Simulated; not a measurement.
Reactions of CH8Al2Si (`[CH3][AlH][SiH2][AlH2]`).

Isolated molecules relaxed with PBE0-D4/def2-TZVP; ΔE leaves out vibrations. CCSD(T)/CBS is the MP2 limit (def2-TZVPP, def2-QZVPP) plus CCSD(T) − MP2 in def2-TZVPP, frozen cores. This one scheme is used for every species. DFT in def2-TZVPP. Elements past krypton have def2 core potentials. For Ge, I, Se outer-core shells are correlated without core-valence functions, which leaves a few kJ/mol of doubt a bond. Scalar relativity is left out up to krypton. Each species was taken in one conformer, which may not be the lowest. Close contacts that the SMILES don't draw, and that count in the energies: Al···Cl 2.52 Å in `C[SiH](Cl)[SiH2][AlH2]`; Cl···Al 2.53 Å in `[AlH2][SiH2][SiH2]Cl`.

```csv
reaction,PBE0-D4 (eV),ωB97M-V (eV),CCSD/CBS(def2) (eV),r2SCAN-D4 (eV)
`[CH3][AlH][SiH2][AlH2]` + dimethyl ether → `CO[CH2][AlH][CH3]` + `[AlH2][SiH3]`,0.57,0.39,0.47,0.52
`[CH3][AlH][SiH2][AlH2]` + `C[SiH2]C` → `[CH3][AlH][SiH3]` + `C[SiH](C)[AlH2]`,0.32,0.32,0.31,0.36
`[CH3][AlH][SiH2][AlH2]` + `C[SiH2]Cl` → `C[SiH](Cl)[SiH2][AlH2]` + `[CH3][AlH2]`,-0.13,-0.18,-0.05,-0.11
`[CH3][AlH][SiH2][AlH2]` + `FI` → `[CH3][AlH][SiH2]F` + `[AlH2][I]`,-4.10,-4.26,-4.36,-4.19
`[CH3][AlH][SiH2][AlH2]` + `Cl[SiH2][S][GeH3]` → `[AlH2][SiH2][SiH2]Cl` + `[CH3][AlH][S][GeH3]`,-0.80,-0.86,-0.76,-0.81
`[CH3][AlH][SiH2][AlH2]` + H–F → `[CH3][AlH][SiH2]F` + `[AlH3]`,-0.75,-1.03,-0.97,-0.88
`[CH3][AlH][SiH2][AlH2]` + `C=C(F)[SiH2][SeH]` → `[CH3][AlH][SiH2][SeH]` + `C=C(F)[SiH2][AlH2]`,0.21,0.19,0.18,0.25
`[CH3][AlH][SiH2][AlH2]` + `[SiH3]S` → `[CH3][AlH][S][SiH3]` + `[AlH2][SiH3]`,-1.04,-1.18,-1.15,-1.10
`[CH3][AlH][SiH2][AlH2]` + `C[SeH]` → `[CH3][AlH][Se]C` + `[AlH2][SiH3]`,-0.97,-1.09,-1.09,-1.02
`[CH3][AlH][SiH2][AlH2]` + `[SiH3][O][GeH3]` → `[CH3][AlH][O][SiH3]` + `[AlH2][SiH2][GeH3]`,-1.37,-1.46,-1.46,-1.43
```

Problem. Give the CCSD(T)/CBS values in the same order. (Estimate.)

Solution. The program gave: 0.48, 0.32, -0.09, -4.28, -0.79, -0.91, 0.19, -1.14, -1.08, -1.44 eV.

Largest T1 diagnostic: 0.013, for `C=C(F)[SiH2][AlH2]`.

Wall-clock times of runs on species here (2 to 14 atoms): PBE0-D4/def2-TZVPP single point (28 runs), 0.15 to 6 s each; B97M-V/def2-TZVPP single point (23 runs), 0.45 to 15 s each; MP2/def2-QZVPP single point (22 runs), 5.5 to 38 s each; PBE0-D4/def2-TZVP vibrational analysis (23 runs), 1.2 s to 3.9 min each. They ran on 2 to 4 threads of various AMD EPYC, Arm Neoverse and Intel Xeon processors (where recorded). Some hosts were shared, and the program was a development build.
